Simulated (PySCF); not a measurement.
PySCF job for Al(Cl)3(NH3) cation (AlCl3H3N), SMILES N.[Cl][Al]([Cl])[Cl] (of its parts, which are bonded in the computed structure), charge +1, multiplicity 2, PBE/def2-TZVP. The structure is that of the neutral molecule at r2SCAN-D4/def2-SVP; the cation was not relaxed (vertical ionisation). The multiplicity is an assumed one; no other spin state was optimised. The isomer is the one that the SMILES or the coordinates give; other isomers of the formula were not compared.

```python
import numpy as np
from pyscf import gto, scf, dft, lo
from pyscf.data import radii
from pyscf.prop.polarizability import uks as pol

mol = gto.M(
    atom='''
    Al    0.00000000   -0.00000000   -0.13726855
    Cl   -0.78539332    1.88519983    0.47268793
    Cl    2.02532760   -0.26242935    0.47268794
    Cl   -1.23993429   -1.62277048    0.47268793
    N     0.00000002   -0.00000001   -2.11169585
    H     0.34227938   -0.88354276   -2.51357419
    H     0.59403079    0.73819399   -2.51357419
    H    -0.93631013    0.14534874   -2.51357420
    ''',
    basis='def2-TZVP',
    charge=1,
    spin=1,
    max_memory=1600,
    verbose=4,
)
mf = dft.UKS(mol, xc='pbe').density_fit(auxbasis='def2-universal-jkfit')
mf.grids.level = 3
mf.conv_tol = 1e-10
mf.max_cycle = 100
mf.kernel()
fine, coarse = mf.grids, dft.Grids(mol).set(level=1).build(with_non0tab=True)
for _ in range(3):  # follow internal instabilities
    mf.grids = coarse
    mo, _, stable, _ = mf.stability(return_status=True, nroots=4)
    mf.grids = fine
    if stable:
        break
    mf.kernel(mf.make_rdm1(mo, mf.mo_occ))
mf.analyze()

# [left out here: the lines that compute and print the populations, bond orders and multipoles]
```

Program output:

```
PySCF version 2.14.0

[INPUT] verbose = 4
[INPUT] num. atoms = 8
[INPUT] num. electrons = 73
[INPUT] charge = 1
[INPUT] spin (= nelec alpha-beta = 2S) = 1
[INPUT] symmetry False subgroup None
[INPUT] Mole.unit = angstrom
[INPUT] Symbol           X                Y                Z      unit          X                Y                Z       unit  Magmom
[INPUT]  1 Al     0.000000000000   0.000000000000  -0.137268550000 AA    0.000000000000   0.000000000000  -0.259399965016 Bohr   0.0
[INPUT]  2 Cl    -0.785393320000   1.885199830000   0.472687930000 AA   -1.484178274863   3.562511368777   0.893250730088 Bohr   0.0
[INPUT]  3 Cl     2.025327600000  -0.262429350000   0.472687940000 AA    3.827314476523  -0.495919598548   0.893250748985 Bohr   0.0
[INPUT]  4 Cl    -1.239934290000  -1.622770480000   0.472687930000 AA   -2.343136220557  -3.066591770229   0.893250730088 Bohr   0.0
[INPUT]  5 N      0.000000020000  -0.000000010000  -2.111695850000 AA    0.000000037795  -0.000000018897  -3.990526814881 Bohr   0.0
[INPUT]  6 H      0.342279380000  -0.883542760000  -2.513574190000 AA    0.646814286286  -1.669653835742  -4.749966812875 Bohr   0.0
[INPUT]  7 H      0.594030790000   0.738193990000  -2.513574190000 AA    1.122555502659   1.394984467900  -4.749966812875 Bohr   0.0
[INPUT]  8 H     -0.936310130000   0.145348740000  -2.513574200000 AA   -1.769369713356   0.274669311151  -4.749966831773 Bohr   0.0

nuclear repulsion = 417.81947979336
number of shells = 75
number of NR pGTOs = 322
number of NR cGTOs = 197
basis = def2-TZVP
ecp = {}


******** <class 'pyscf.df.df_jk.DFUKS'> ********
method = DFUKS
initial guess = minao
damping factor = 0
level_shift factor = 0
DIIS = <class 'pyscf.scf.diis.CDIIS'>
diis_start_cycle = 1
diis_space = 8
diis_damp = 0
SCF conv_tol = 1e-10
SCF conv_tol_grad = None
SCF max_cycles = 100
direct_scf = False
number electrons alpha = 37  beta = 36
XC library pyscf.dft.libxc version 7.1.2
[...]
spin_pop of  6 H 2py      -0.00000
spin_pop of  6 H 2pz      -0.00000
spin_pop of  7 H 1s       -0.00007
spin_pop of  7 H 2s       -0.00001
spin_pop of  7 H 3s       -0.00000
spin_pop of  7 H 2px      -0.00000
spin_pop of  7 H 2py      -0.00000
spin_pop of  7 H 2pz      -0.00000
 ** Mulliken Spin Density (per atom)  **
spin density of  0 Al =     -0.03125
spin density of  1 Cl =      0.34424
spin density of  2 Cl =      0.34424
spin density of  3 Cl =      0.34424
spin density of  4 N =     -0.00123
spin density of  5 H =     -0.00008
spin density of  6 H =     -0.00008
spin density of  7 H =     -0.00008
 ** Mulliken pop alpha/beta on meta-lowdin orthogonal AOs **
 ** Mulliken pop       alpha | beta **
pop of  0 Al 1s        0.99998 | 0.99998
pop of  0 Al 2s        0.99971 | 0.99972
pop of  0 Al 3s        0.35207 | 0.35745
pop of  0 Al 4s        0.00552 | 0.00569
pop of  0 Al 5s        0.00014 | 0.00014
pop of  0 Al 2px       0.99987 | 0.99987
pop of  0 Al 2py       0.99987 | 0.99987
pop of  0 Al 2pz       0.99987 | 0.99987
pop of  0 Al 3px       0.22731 | 0.23700
pop of  0 Al 3py       0.22731 | 0.23700
pop of  0 Al 3pz       0.22286 | 0.22635
pop of  0 Al 4px       0.00641 | 0.00663
pop of  0 Al 4py       0.00641 | 0.00663
pop of  0 Al 4pz       0.00367 | 0.00373
pop of  0 Al 5px       0.00066 | 0.00069
pop of  0 Al 5py       0.00066 | 0.00069
pop of  0 Al 5pz       0.00035 | 0.00037
pop of  0 Al 6px       0.00017 | 0.00018
pop of  0 Al 6py       0.00017 | 0.00018
pop of  0 Al 6pz       0.00015 | 0.00015
pop of  0 Al 3dxy      0.00478 | 0.00585
pop of  0 Al 3dyz      0.00330 | 0.00356
pop of  0 Al 3dz^2     0.00538 | 0.00549
pop of  0 Al 3dxz      0.00330 | 0.00356
pop of  0 Al 3dx2-y2    0.00478 | 0.00585
pop of  0 Al 4dxy      0.00140 | 0.00140
pop of  0 Al 4dyz      0.00097 | 0.00098
pop of  0 Al 4dz^2     0.00109 | 0.00113
pop of  0 Al 4dxz      0.00097 | 0.00098
pop of  0 Al 4dx2-y2    0.00140 | 0.00140
pop of  0 Al 4f-3      0.00072 | 0.00011
pop of  0 Al 4f-2      0.00012 | 0.00013
pop of  0 Al 4f-1      0.00034 | 0.00037
pop of  0 Al 4f+0      0.00080 | 0.00079
pop of  0 Al 4f+1      0.00034 | 0.00037
pop of  0 Al 4f+2      0.00012 | 0.00013
pop of  0 Al 4f+3      0.00079 | 0.00070
pop of  1 Cl 1s        0.99999 | 0.99999
pop of  1 Cl 2s        0.99982 | 0.99982
pop of  1 Cl 3s        0.92638 | 0.92478
pop of  1 Cl 4s        0.00044 | 0.00052
pop of  1 Cl 5s        0.00010 | 0.00010
pop of  1 Cl 2px       0.99995 | 0.99993
pop of  1 Cl 2py       0.99994 | 0.99994
pop of  1 Cl 2pz       0.99995 | 0.99995
pop of  1 Cl 3px       0.94720 | 0.65852
pop of  1 Cl 3py       0.86819 | 0.81630
pop of  1 Cl 3pz       0.94847 | 0.94688
pop of  1 Cl 4px       0.00114 | 0.00072
pop of  1 Cl 4py       0.00120 | 0.00106
pop of  1 Cl 4pz       0.00078 | 0.00074
pop of  1 Cl 5px       0.00008 | 0.00008
pop of  1 Cl 5py       0.00020 | 0.00022
pop of  1 Cl 5pz       0.00007 | 0.00008
pop of  1 Cl 6px       0.00004 | 0.00004
pop of  1 Cl 6py       0.00004 | 0.00004
pop of  1 Cl 6pz       0.00003 | 0.00003
pop of  1 Cl 3dxy      0.00262 | 0.00262
pop of  1 Cl 3dyz      0.00224 | 0.00225
pop of  1 Cl 3dz^2     0.00139 | 0.00134
pop of  1 Cl 3dxz      0.00063 | 0.00058
pop of  1 Cl 3dx2-y2    0.00260 | 0.00261
pop of  1 Cl 4dxy      0.00026 | 0.00026
pop of  1 Cl 4dyz      0.00023 | 0.00024
pop of  1 Cl 4dz^2     0.00014 | 0.00014
pop of  1 Cl 4dxz      0.00007 | 0.00007
pop of  1 Cl 4dx2-y2    0.00026 | 0.00026
pop of  1 Cl 4f-3      0.00005 | 0.00011
pop of  1 Cl 4f-2      0.00006 | 0.00008
pop of  1 Cl 4f-1      0.00011 | 0.00010
pop of  1 Cl 4f+0      0.00010 | 0.00007
pop of  1 Cl 4f+1      0.00004 | 0.00002
pop of  1 Cl 4f+2      0.00006 | 0.00008
pop of  1 Cl 4f+3      0.00010 | 0.00019
pop of  2 Cl 1s        0.99999 | 0.99999
pop of  2 Cl 2s        0.99982 | 0.99982
pop of  2 Cl 3s        0.92638 | 0.92478
pop of  2 Cl 4s        0.00044 | 0.00052
pop of  2 Cl 5s        0.00010 | 0.00010
pop of  2 Cl 2px       0.99994 | 0.99994
pop of  2 Cl 2py       0.99995 | 0.99993
pop of  2 Cl 2pz       0.99995 | 0.99995
pop of  2 Cl 3px       0.85344 | 0.84573
pop of  2 Cl 3py       0.96195 | 0.62909
pop of  2 Cl 3pz       0.94847 | 0.94689
pop of  2 Cl 4px       0.00121 | 0.00112
pop of  2 Cl 4py       0.00113 | 0.00065
pop of  2 Cl 4pz       0.00078 | 0.00074
pop of  2 Cl 5px       0.00022 | 0.00024
pop of  2 Cl 5py       0.00006 | 0.00005
pop of  2 Cl 5pz       0.00007 | 0.00008
pop of  2 Cl 6px       0.00004 | 0.00004
pop of  2 Cl 6py       0.00004 | 0.00004
pop of  2 Cl 6pz       0.00003 | 0.00003
pop of  2 Cl 3dxy      0.00187 | 0.00186
pop of  2 Cl 3dyz      0.00034 | 0.00027
pop of  2 Cl 3dz^2     0.00139 | 0.00134
pop of  2 Cl 3dxz      0.00253 | 0.00256
pop of  2 Cl 3dx2-y2    0.00335 | 0.00337
pop of  2 Cl 4dxy      0.00022 | 0.00022
pop of  2 Cl 4dyz      0.00004 | 0.00004
pop of  2 Cl 4dz^2     0.00014 | 0.00014
pop of  2 Cl 4dxz      0.00026 | 0.00027
pop of  2 Cl 4dx2-y2    0.00030 | 0.00030
pop of  2 Cl 4f-3      0.00005 | 0.00011
pop of  2 Cl 4f-2      0.00003 | 0.00003
pop of  2 Cl 4f-1      0.00002 | 0.00000
pop of  2 Cl 4f+0      0.00010 | 0.00007
pop of  2 Cl 4f+1      0.00013 | 0.00011
pop of  2 Cl 4f+2      0.00009 | 0.00014
pop of  2 Cl 4f+3      0.00010 | 0.00019
pop of  3 Cl 1s        0.99999 | 0.99999
pop of  3 Cl 2s        0.99982 | 0.99982
pop of  3 Cl 3s        0.92638 | 0.92478
pop of  3 Cl 4s        0.00044 | 0.00052
pop of  3 Cl 5s        0.00010 | 0.00010
pop of  3 Cl 2px       0.99994 | 0.99993
pop of  3 Cl 2py       0.99994 | 0.99994
pop of  3 Cl 2pz       0.99995 | 0.99995
pop of  3 Cl 3px       0.92245 | 0.70798
pop of  3 Cl 3py       0.89294 | 0.76685
pop of  3 Cl 3pz       0.94847 | 0.94688
pop of  3 Cl 4px       0.00116 | 0.00082
pop of  3 Cl 4py       0.00118 | 0.00095
pop of  3 Cl 4pz       0.00078 | 0.00074
pop of  3 Cl 5px       0.00012 | 0.00012
pop of  3 Cl 5py       0.00016 | 0.00017
pop of  3 Cl 5pz       0.00007 | 0.00008
pop of  3 Cl 6px       0.00004 | 0.00004
pop of  3 Cl 6py       0.00004 | 0.00004
pop of  3 Cl 6pz       0.00003 | 0.00003
pop of  3 Cl 3dxy      0.00334 | 0.00336
pop of  3 Cl 3dyz      0.00173 | 0.00172
pop of  3 Cl 3dz^2     0.00139 | 0.00134
pop of  3 Cl 3dxz      0.00114 | 0.00111
pop of  3 Cl 3dx2-y2    0.00188 | 0.00187
pop of  3 Cl 4dxy      0.00030 | 0.00030
pop of  3 Cl 4dyz      0.00018 | 0.00019
pop of  3 Cl 4dz^2     0.00014 | 0.00014
pop of  3 Cl 4dxz      0.00012 | 0.00012
pop of  3 Cl 4dx2-y2    0.00022 | 0.00022
pop of  3 Cl 4f-3      0.00005 | 0.00011
pop of  3 Cl 4f-2      0.00009 | 0.00014
pop of  3 Cl 4f-1      0.00009 | 0.00007
pop of  3 Cl 4f+0      0.00010 | 0.00007
pop of  3 Cl 4f+1      0.00006 | 0.00004
pop of  3 Cl 4f+2      0.00003 | 0.00003
pop of  3 Cl 4f+3      0.00010 | 0.00019
pop of  4 N 1s        0.99995 | 0.99995
pop of  4 N 2s        0.66621 | 0.66663
pop of  4 N 3s        0.00071 | 0.00071
pop of  4 N 4s        0.00098 | 0.00099
pop of  4 N 5s        0.00007 | 0.00007
pop of  4 N 2px       0.65031 | 0.65040
pop of  4 N 2py       0.65031 | 0.65040
pop of  4 N 2pz       0.76830 | 0.76874
pop of  4 N 3px       0.00067 | 0.00072
pop of  4 N 3py       0.00067 | 0.00072
pop of  4 N 3pz       0.00146 | 0.00148
pop of  4 N 4px       0.00037 | 0.00037
pop of  4 N 4py       0.00037 | 0.00037
pop of  4 N 4pz       0.00052 | 0.00053
pop of  4 N 3dxy      0.00050 | 0.00050
pop of  4 N 3dyz      0.00057 | 0.00058
pop of  4 N 3dz^2     0.00012 | 0.00013
pop of  4 N 3dxz      0.00057 | 0.00058
pop of  4 N 3dx2-y2    0.00050 | 0.00050
pop of  4 N 4dxy      0.00001 | 0.00002
pop of  4 N 4dyz      0.00005 | 0.00005
pop of  4 N 4dz^2     0.00004 | 0.00004
pop of  4 N 4dxz      0.00005 | 0.00005
pop of  4 N 4dx2-y2    0.00001 | 0.00002
pop of  4 N 4f-3      0.00008 | 0.00008
pop of  4 N 4f-2      0.00003 | 0.00003
pop of  4 N 4f-1      0.00001 | 0.00001
pop of  4 N 4f+0      0.00033 | 0.00033
pop of  4 N 4f+1      0.00001 | 0.00001
pop of  4 N 4f+2      0.00003 | 0.00003
pop of  4 N 4f+3      0.00032 | 0.00032
pop of  5 H 1s        0.34661 | 0.34667
pop of  5 H 2s        0.00281 | 0.00281
pop of  5 H 3s        0.00236 | 0.00236
pop of  5 H 2px       0.00008 | 0.00008
pop of  5 H 2py       0.00028 | 0.00028
pop of  5 H 2pz       0.00026 | 0.00026
pop of  6 H 1s        0.34661 | 0.34667
pop of  6 H 2s        0.00281 | 0.00281
pop of  6 H 3s        0.00236 | 0.00236
pop of  6 H 2px       0.00015 | 0.00015
pop of  6 H 2py       0.00021 | 0.00021
pop of  6 H 2pz       0.00026 | 0.00026
pop of  7 H 1s        0.34661 | 0.34667
pop of  7 H 2s        0.00281 | 0.00281
pop of  7 H 3s        0.00236 | 0.00236
pop of  7 H 2px       0.00031 | 0.00031
pop of  7 H 2py       0.00005 | 0.00005
pop of  7 H 2pz       0.00026 | 0.00026
In total            37.00000 | 36.00000
 [note: PySCF takes these on meta-Lowdin orbitals]
 ** Mulliken atomic charges   ( Nelec_alpha | Nelec_beta ) **
charge of  0Al =      0.80124  (     6.08376      6.11501 )
charge of  1Cl =     -0.06574  (     8.70499      8.36075 )
charge of  2Cl =     -0.06574  (     8.70499      8.36075 )
charge of  3Cl =     -0.06574  (     8.70499      8.36075 )
charge of  4N =     -0.48949  (     3.74413      3.74536 )
charge of  5H =      0.29516  (     0.35238      0.35246 )
charge of  6H =      0.29516  (     0.35238      0.35246 )
charge of  7H =      0.29516  (     0.35238      0.35246 )

WARN: System has nonzero charge 1; the dipole moment is origin-dependent.
Location of origin: [0. 0. 0.]

Dipole moment(X, Y, Z, Debye): -0.00001, -0.00002, -6.28018
Mulliken charges [ 0.4319  0.0341  0.0341  0.0341 -0.4739  0.3133  0.3133  0.3133] spin [-3.880e-02  3.468e-01  3.468e-01  3.468e-01 -1.200e-03 -1.000e-04
 -1.000e-04 -1.000e-04]
lowdin charges [-1.1811  0.522   0.522   0.522  -0.0279  0.2143  0.2143  0.2143] spin [ 2.470e-02  3.257e-01  3.257e-01  3.257e-01 -1.300e-03 -2.000e-04
 -2.000e-04 -2.000e-04]
meta_lowdin charges [ 0.8012 -0.0657 -0.0657 -0.0657 -0.4895  0.2952  0.2952  0.2952] spin [-3.130e-02  3.442e-01  3.442e-01  3.442e-01 -1.200e-03 -1.000e-04
 -1.000e-04 -1.000e-04]
bond order Al1-Cl2: Mayer 1.108, Wiberg (Lowdin) 1.837
bond order Al1-Cl3: Mayer 1.108, Wiberg (Lowdin) 1.837
bond order Cl2-Cl3: Mayer 0.203, Wiberg (Lowdin) 0.204
bond order Al1-Cl4: Mayer 1.108, Wiberg (Lowdin) 1.837
bond order Cl2-Cl4: Mayer 0.203, Wiberg (Lowdin) 0.204
bond order Cl3-Cl4: Mayer 0.203, Wiberg (Lowdin) 0.204
bond order Al1-N5: Mayer 0.693, Wiberg (Lowdin) 0.936
bond order N5-H6: Mayer 0.886, Wiberg (Lowdin) 0.905
bond order N5-H7: Mayer 0.886, Wiberg (Lowdin) 0.905
bond order N5-H8: Mayer 0.886, Wiberg (Lowdin) 0.905
dipole / D [-0.     -0.     -6.2802] traceless quadrupole (Buckingham) / D A [[-6.58520e+00  0.00000e+00 -1.00000e-04]
 [ 0.00000e+00 -6.58520e+00  1.00000e-04]
 [-1.00000e-04  1.00000e-04  1.31703e+01]]
ESP charges [ 0.2303  0.0976  0.0981  0.099  -0.5849  0.3542  0.354   0.3517]
Isotropic polarizability 93.7254362787
Polarizability anisotropy 53.6178510741
```

The run converged.
